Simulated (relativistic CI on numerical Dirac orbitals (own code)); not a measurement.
**What each ingredient does to the levels of Ac8+**

Base calculation: Dirac-Coulomb-Breit CI, separate exchange-only KLI orbitals for each configuration, model QED, unscaled Slater integrals.

CI space (outside the closed core [Xe] 4f14): 5d10 6s2 6p, 5d10 6s 6p2, 5d10 6s2 5f, 5d10 6s2 6d, 5d10 6p3, 5d10 6s 6p 6d, 5d10 6s2 6f, 5d10 6s2 7s, 5d10 6s 6p 5f, 5d10 6s 5f2, 5d10 6s2 6g, 5d10 6s2 7p, 5d10 6s 6p 6f, 5d10 6p2 5f, 5d9 6s2 6p 5f, 5d10 6p2 6d, 5d10 6s 6p 6g, 5d10 6s2 7d, 5d10 6s 6d2, 5d10 6s2 5g, 5d10 6s 6p 7s, 5d10 6s2 8s, 5d10 6p2 7s, 5d10 6s 6d 7s, 5d10 6s2 8p, 5d10 6p 5f 6d, 5d9 6s2 6p2, 5d10 6s 6p 7p, 5d10 6s 5f 6f, 5d10 6p 5f2, 5d10 5f3, 5d10 5f2 6d, 5d10 5f2 6f, 5d10 5f2 7s, 5d10 6p 6d2, 5d10 5f 6d2, 5d10 6d3, 5d10 6d2 6f, 5d10 6d2 7s, 5d10 6s 5f 6d, 5d10 6s 5f 7s, 5d10 5f 6d 7s, 5d10 6p 6f2, 5d10 5f 6f2, 5d10 6d 6f2, 5d10 6f3, 5d10 6f2 7s. Double excitations out of closed p, d and f shells are left out; levels of such configurations are missing from the list, as are those of other unlisted configurations, and high levels can miss mixing partners. These lack a partner that the ground configuration has and come out too high: 5d9 6s2 6p 5f, 5d9 6s2 6p2, 5d10 6s2 6g, 5d10 6s2 7p, 5d10 6s2 7d.

Variants: (1) configuration mixing switched off. Shifts of the energy above 5d10 6s2 6p 2P°_1/2, in cm⁻¹, for the lowest level and the first level of each name with at least 55 % of one term (blank where a level changes its place among those of its configuration and J or its character, or is not in the variant):

```
               Level    Base    Δ(1)
 5d10 6s2 6p 2P°_1/2       0       0
 5d10 6s2 6p 2P°_3/2   74527   +1796
  5d10 6s 6p2 4P_1/2  133061   -1228
  5d10 6s 6p2 4P_3/2  187708   -3334
 5d10 6s2 5f 2F°_5/2  190123   +1213
 5d10 6s2 5f 2F°_7/2  193790   +1164
  5d10 6s 6p2 2D_3/2  220069  +10843
  5d10 6s 6p2 2P_1/2  228482  +10678
  5d10 6s2 6d 2D_3/2  278680   +7932
  5d10 6s2 6d 2D_5/2  295308   +2087
5d10 6s 6p 5f 4G_5/2  304944   -5660
  5d10 6s 6p2 2S_1/2  306328   +7704
  5d10 6s 6p2 2P_3/2  306754  +13199
5d10 6s 6p 5f 4F_3/2  323252   -7691
```

At this charge configurations can still be misplaced by up to about 7 % of their energy. Levels and lines within the n = 5 or 6 shells can be off by up to 10 % or somewhat more, and those that change n by about 2 %, since core polarisation is missing. Levels that differ in their count of f electrons can be misplaced by several ten thousand cm⁻¹, since the correlation energy of f electrons is missing or only estimated; rates across such gaps can be off by orders of magnitude.

Ionisation energy from the two ground configurations alone: base 114.033 eV. The NIST ASD value (theoretical) is 113.9 eV.

LS names give the leading component of a level, which can be under half, so a name can repeat, a term be missing and a line seem to break the LS rules.

Run times: of two timed runs behind this, the shorter needed 9.2 s of wall time and the longer 9.3 s, on one thread of Arm Neoverse N1. The hosts were shared, so the times are rough.
